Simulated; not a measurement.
Reactions of CH$_{6}$SSn (`C[S][SnH3]`).

Isolated molecules relaxed with PBE0-D4/def2-TZVP; ΔE leaves out vibrations. CCSD(T)/CBS adds triple-zeta CCSD(T) − MP2 to the extrapolated MP2 energy (def2 sets, frozen cores). This one scheme is used for every species. DFT in def2-TZVPP. Open shells (•) are unrestricted, without spin–orbit coupling. def2 core potentials past Kr. For Sn, Zr outer-core shells are correlated without core-valence functions, which leaves a few kJ/mol of doubt a bond. Each species was taken in one conformer, which may not be the lowest.

```json
{"reaction": "`C[S][SnH3]` + `CSC` → `CS[CH2][SnH3]` + CH₃SH", "CCSD(T)/CBS(def2) (kJ/mol)": "?"}
{"reaction": "`C[S][SnH3]` + `N=CS` → `N=C[S][SnH3]` + CH₃SH", "CCSD(T)/CBS(def2) (kJ/mol)": "-2"}
{"reaction": "`C[S][SnH3]` + `N=CCO` → `COCC=N` + `[SH][SnH3]`", "CCSD(T)/CBS(def2) (kJ/mol)": "?"}
{"reaction": "`C[S][SnH3]` + `N[SiH](O)F` → `N[SiH](F)[O][SnH3]` + CH₃SH", "CCSD(T)/CBS(def2) (kJ/mol)": "16"}
{"reaction": "`C[S][SnH3]` + `C#CCCl` → `C#C[CH](Cl)[SnH3]` + CH₃SH", "CCSD(T)/CBS(def2) (kJ/mol)": "72"}
{"reaction": "`C[S][SnH3]` + `CC[SiH3]` → `C[CH]([SiH3])[SnH3]` + CH₃SH", "CCSD(T)/CBS(def2) (kJ/mol)": "69"}
{"reaction": "`C[S][SnH3]` + `N=C=O` → `O=C=[N][SnH3]` + CH₃SH", "CCSD(T)/CBS(def2) (kJ/mol)": "?"}
{"reaction": "`C[S][SnH3]` + `C[NH][Zr]([NH]C)([NH]C)[NH]C` → `C[NH][Zr]([NH]C)([NH]C)[N](C)C` + `[SH][SnH3]`", "CCSD(T)/CBS(def2) (kJ/mol)": "5"}
{"reaction": "`C[S][SnH3]` + `[SiH3]`• → `C[S][SnH2]`• + SiH₄", "CCSD(T)/CBS(def2) (kJ/mol)": "-77"}
```

Problem. Fill in the missing values. (Estimate.)

Solution. Computed: `C[S][SnH3]` + `CSC` → `CS[CH2][SnH3]` + CH₃SH: +73.3 kJ/mol; `C[S][SnH3]` + `N=CCO` → `COCC=N` + `[SH][SnH3]`: +44.8 kJ/mol; `C[S][SnH3]` + `N=C=O` → `O=C=[N][SnH3]` + CH₃SH: +8.6 kJ/mol.

Largest T1 diagnostic: 0.018, for `N=C=O`.

Wall-clock times of runs on species here (4 to 28 atoms): PBE0-D4/def2-TZVPP single point (22 runs), 0.35 to 13 s each on 2 to 4 threads, plus one NVIDIA H100 GPU for 3 of the runs; PBE0-D4/def2-TZVP vibrational analysis (13 runs), 7.5 s to 2.9 min each on 2 to 4 threads. They ran on various AMD EPYC, Arm Neoverse and Intel Xeon processors (where recorded). Some hosts and some GPUs were shared with other jobs. The program was a development build.
